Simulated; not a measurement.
Isoelectronic series with 4 electrons, each ion in its NIST ground configuration. All-electron calculation, scalar-relativistic Kohn-Sham, LDA (Slater exchange, Perdew-Wang correlation), spin-unpolarised, spherical densities, finite nucleus; Fermi nuclear charge, rms radius of each element as measured or else 0.836 A^(1/3) + 0.57 fm. Program: a radial shooting solver on a logarithmic mesh with Libxc functionals. Total energies (hartree) and orbital eigenvalues (hartree):

ion     configuration  E (hartree)         2s         1s
Be           [He] 2s2    -14.44930   -0.20580   -3.85672
Ca16+        [He] 2s2   -470.39705  -38.67964  -175.9344
Ni24+        [He] 2s2   -944.71049  -82.59019  -360.2905
Kr32+        [He] 2s2  -1589.89495  -143.6946  -612.6496
Ru40+        [He] 2s2  -2413.76444  -222.8918  -935.9312
Te48+        [He] 2s2  -3426.94625  -321.4156  -1334.110
Nd56+        [He] 2s2   -4643.6173  -440.9247  -1812.487
Er64+        [He] 2s2   -6082.4927  -583.6301  -2378.047
Os72+        [He] 2s2   -7768.6757  -752.5127  -3040.143
Po80+        [He] 2s2   -9735.8995  -951.6256  -3811.295
U88+         [He] 2s2  -12029.9717  -1186.564  -4708.404
Fm96+        [He] 2s2  -14717.9515  -1465.513  -5756.179
Hs104+       [He] 2s2  -17894.3691  -1800.345  -6989.066

Estimate the row of Mg8+ ([He] 2s2).

Answer. E (hartree) -161.47012; 2s -11.34074; 1s -57.54101.

Time and hardware: 14 timed runs behind this needed 0.03 to 2.7 s of wall time each (median 0.03 s), on one thread of Arm Neoverse V2. The hosts were shared with other jobs.
